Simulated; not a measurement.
Results of a calculation; reference values are marked as such.
Kinetic energies: the exact non-interacting value of the Kohn-Sham orbitals and orbital-free approximations, as 100 (|E| - |E exact|)/|E exact|, negative where the magnitude is too small. Species: Tc7+ [Kr]; Zr4+ [Kr]; Cn [Rn] 5f14 6d10 7s2. Code: a radial shooting solver on a logarithmic mesh with Libxc functionals. Model: non-relativistic Kohn-Sham, LDA (Slater exchange, Perdew-Wang correlation), spin-polarised, spherical densities, point nucleus. Every spin shell is full or empty, so the densities are truly spherical. Functionals are evaluated on that one density, not self-consistently.

functional          Tc7+     Zr4+       Cn
exact (hartree)  4187.99  3531.35  40921.3
Thomas-Fermi       -5.55    -5.67    -4.13
von Weizsacker    -56.17   -55.24   -68.42
TF + vW           +38.28   +39.10   +27.45
TF + vW/5          +3.21    +3.28    +2.18
LC94               +0.07    +0.06    +0.04
revAPBEK           +0.33    +0.33    +0.16
LKT               +20.43   +20.92   +14.02
PG1               +16.10   +16.50   +10.89

Cost: 3 timed runs behind this took 0.24 to 0.52 s of wall time each, on one thread (processor not recorded).
